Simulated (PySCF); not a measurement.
**C4H13GeN: core ionisation energies**

Compound: GeH2Me(NMeEt), C₄H₁₃GeN.
Geometry (PBE0-D3(BJ)/def2-SVP, Å), atoms numbered from 1 in this order:
```
atom  x, y, z in Å
Ge1    0.6928    1.2852    0.2662
H2     1.2699    1.0432    1.6896
H3     1.8704    1.4768   -0.7109
C4    -0.4740    2.8449    0.3145
H5    -1.2240    2.7579    1.1137
H6    -0.9908    2.9623   -0.6487
H7     0.1248    3.7472    0.5068
N8    -0.2566   -0.1501   -0.3894
C9    -1.5243   -0.4805    0.2089
C10    0.4627   -1.2637   -0.9672
C11    1.0399   -2.2707    0.0237
H12   -2.1477   -1.0494   -0.5062
H13   -1.4592   -1.0880    1.1359
H14   -2.0835    0.4346    0.4608
H15   -0.2181   -1.7915   -1.6641
H16    1.2787   -0.8630   -1.5932
H17    1.5656   -3.0831   -0.5020
H18    1.7585   -1.7883    0.7057
H19    0.2522   -2.7305    0.6406
```

Computed, not measured: delta-SCF UKS SCAN, pcX-2 on the ionised atom, pcseg-1 elsewhere, spin-free X2C (PySCF 2.14.0). Each binding energy is the total energy of the core-ionised species, with the hole localised on one atom, minus that of the ground state; both are solved self-consistently, so orbital relaxation is included.

Task: What binding energy does each computed site have?

Result: 
```json
{"atom(s)": "N8", "bonded to": "2 C and Ge", "level": "N 1s", "binding energy (eV)": "403.73", "above the level's lowest (eV)": "0.00", "count": "1"}
{"atom(s)": "C9", "bonded to": "N and 3 H", "level": "C 1s", "binding energy (eV)": "291.20", "above the level's lowest (eV)": "+1.05", "count": "1"}
{"atom(s)": "C10", "bonded to": "N, C and 2 H", "level": "C 1s", "binding energy (eV)": "291.12", "above the level's lowest (eV)": "+0.97", "count": "1"}
{"atom(s)": "C11", "bonded to": "C and 3 H", "level": "C 1s", "binding energy (eV)": "290.30", "above the level's lowest (eV)": "+0.15", "count": "1"}
{"atom(s)": "C4", "bonded to": "3 H and Ge", "level": "C 1s", "binding energy (eV)": "290.15", "above the level's lowest (eV)": "0.00", "count": "1"}
```

The listed C 1s values span 1.05 eV, from C4 (bonded to 3 H and Ge) to C9 (bonded to N and 3 H). The widest gap between neighbouring values is 0.82 eV, between 290.30 and 291.12 eV.

Task: Which effective nuclear charge Zeff reproduces each element's mean 1s value in the hydrogen-like formula E = 13.606 eV × Zeff²?

Result: C (Z = 6): mean 290.7 eV, Zeff = 4.62, Z − Zeff = 1.38; N (Z = 7): mean 403.7 eV, Zeff = 5.45, Z − Zeff = 1.55. Means run over the listed sites, weighted by atom count.

No level of germanium is listed. Geometry: PBE0-D3(BJ)/def2-SVP, one conformer, isolated molecule.

The PySCF run behind this (19 atoms in its input) needed 2.1 min on one thread of AMD EPYC, with a peak memory of 0.77 GiB. The host was shared with other jobs, which can slow a run.
